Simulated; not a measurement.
All-electron atom: the francium ion Fr2+ in [Hg] 6p5. Method: Dirac Kohn-Sham, PBE, spin-unpolarised, spherical densities, point nucleus; open shells are shared between the two j in proportion to 2j + 1; computed with a radial shooting solver on a logarithmic mesh with Libxc functionals.

Normalised radial functions P(r) = r R(r) (large component), r in bohr:

| r | 5p1/2 | 5d3/2 | 5d5/2 |
|---|---|---|---|
| 0.001051 | 0.0188 | 0.0001 | 0.0000 |
| 0.001413 | 0.0250 | 0.0001 | 0.0000 |
| 0.0019 | 0.0337 | 0.0002 | 0.0001 |
| 0.002575 | 0.0463 | 0.0004 | 0.0002 |
| 0.003461 | 0.0637 | 0.0008 | 0.0004 |
| 0.004691 | 0.0890 | 0.0016 | 0.0008 |
| 0.006307 | 0.1235 | 0.0031 | 0.0019 |
| 0.00848 | 0.1698 | 0.0064 | 0.0042 |
| 0.01149 | 0.2302 | 0.0132 | 0.0095 |
| 0.01545 | 0.2968 | 0.0264 | 0.0203 |
| 0.02077 | 0.3562 | 0.0513 | 0.0416 |
| 0.02815 | 0.3774 | 0.0971 | 0.0824 |
| 0.03785 | 0.3120 | 0.1697 | 0.1496 |
| 0.05089 | 0.1188 | 0.2705 | 0.2468 |
| 0.06897 | -0.1971 | 0.3793 | 0.3582 |
| 0.09273 | -0.4779 | 0.4242 | 0.4168 |
| 0.1257 | -0.4722 | 0.3042 | 0.3224 |
| 0.169 | -0.0236 | -0.0269 | 0.0156 |
| 0.2272 | 0.5895 | -0.4408 | -0.3972 |
| 0.3079 | 0.7072 | -0.6080 | -0.6022 |
| 0.4139 | -0.0079 | -0.2528 | -0.3014 |
| 0.5565 | -0.9785 | 0.4643 | 0.3886 |
| 0.7542 | -1.3451 | 1.0520 | 1.0016 |
| 1.014 | -0.9507 | 1.0982 | 1.0989 |
| 1.363 | -0.3943 | 0.7344 | 0.7672 |
| 1.848 | -0.0894 | 0.3203 | 0.3515 |
| 2.484 | -0.0108 | 0.0913 | 0.1062 |
| 3.367 | -0.0005 | 0.0142 | 0.0178 |
| 4.526 | 0.0000 | 0.0011 | 0.0016 |
| 6.086 | 0.0000 | 0.0000 | 0.0001 |

5p1/2: eigenvalue -185.79 eV, 3 radial nodes at r = 0.0576, 0.171, 0.413 bohr, <r> = 0.789 bohr, 90 % of the charge inside 1.13 bohr. 5d3/2: eigenvalue -76.323 eV, 2 radial nodes at r = 0.166, 0.463 bohr, <r> = 1.01 bohr, 90 % of the charge inside 1.49 bohr. 5d5/2: eigenvalue -71.344 eV, 2 radial nodes at r = 0.171, 0.476 bohr, <r> = 1.05 bohr, 90 % of the charge inside 1.54 bohr.

Timing: the calculation behind this took 0.21 s on one thread (processor not recorded).
